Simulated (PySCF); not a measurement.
PySCF was given this input:
```python
from pyscf import gto, scf, dft

mol = gto.M(
    atom='''
Si    1.20131060   -0.11544258    0.00821553
Si   -1.17143980    0.11139830   -0.00823575
H     2.21447834    0.94473176   -0.05517017
H     2.01320866   -1.33658143    0.08765646
H    -1.60817165   -0.39057176    1.29783163
H    -1.41311484    1.54689571   -0.19378353
H    -1.62459183   -0.70785428   -1.13625118
''',
    basis='6-31g*',
    charge=1,
    verbose=4,
)

mf = dft.RKS(mol)
mf.xc = 'b97m_v'
mf.kernel()
```

Question: What does this run give for the HOMO-LUMO gap, total energy, nuclear repulsion energy, Mulliken (on the basis functions themselves) charges in atom order?

Answer: 
```json
{
 "HOMO-LUMO gap": "3.96 eV",
 "total_energy": "-581.454476 Ha",
 "nuclear_repulsion_energy": "81.8180 Eh",
 "Mulliken (on the basis functions themselves) charges in atom order": "Si1 0.57, Si2 0.31, H3 0.04, H4 0.04, H5 0.02, H6 0.01, H7 0.02"
}
```
